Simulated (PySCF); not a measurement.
Compound: ethyldichloroborane, C2H5BCl2.
Numbering: `[CH3:1][CH2:2][B:3]([Cl:4])[Cl:5]` (hydrogens: H6, H7, H8 on C1; H9, H10 on C2)

The calculation used PBE0-D3(BJ)/def2-SVP geometry optimisation, gas phase (PySCF 2.14.0).

Q: Give the optimised bond lengths and angles.

A: 
```tsv
bond	length (Å)
C1–C2	1.522
C2–B3	1.561
B3–Cl4, B3–Cl5	1.755
C1–H6, C1–H7, C1–H8	1.100
C2–H9, C2–H10	1.107
```

Bonds in one row agree within 0.01 Å and their mean is given. A selection of angles:
```tsv
angle	degrees
C2–C1–H6	111.3
H6–C1–H7	106.9
C1–C2–B3	117.6
C1–C2–H9	111.4
B3–C2–H9	106.8
B3–C2–H10	105.5
H9–C2–H10	103.3
C2–B3–Cl4	122.2
C2–B3–Cl5	120.2
Cl4–B3–Cl5	117.6
```

Dihedral angles: C1–C2–B3–Cl4 -3° (synperiplanar). The mirror-image conformer, all signs reversed, is as good.

B3 (three-coordinate boron) is planar (angles 122.2°, 120.2° and 117.6°, sum 360.0°, 0.01 Å off the plane of its three neighbours). Of the pairs four or more bonds apart, Cl4···H7 is among the closest relative to their van der Waals radii: 3.04 Å, 103 % of the sum of Bondi's values. The 5 heavy atoms lie in one plane (0.017 Å rms).

Point group: near Cs, missed by 0.14 Å at most; the miss may be what the optimiser left on a soft mode. PBE0-D3(BJ)/def2-SVP frequencies: not computed here. One conformer, not necessarily the lowest.

The PBE0-D3(BJ)/def2-SVP geometry optimisation behind this (10 atoms in its input) took 31 s of wall time on one thread of Arm Neoverse V1, with a peak memory of 0.41 GiB. The host was shared with other jobs.
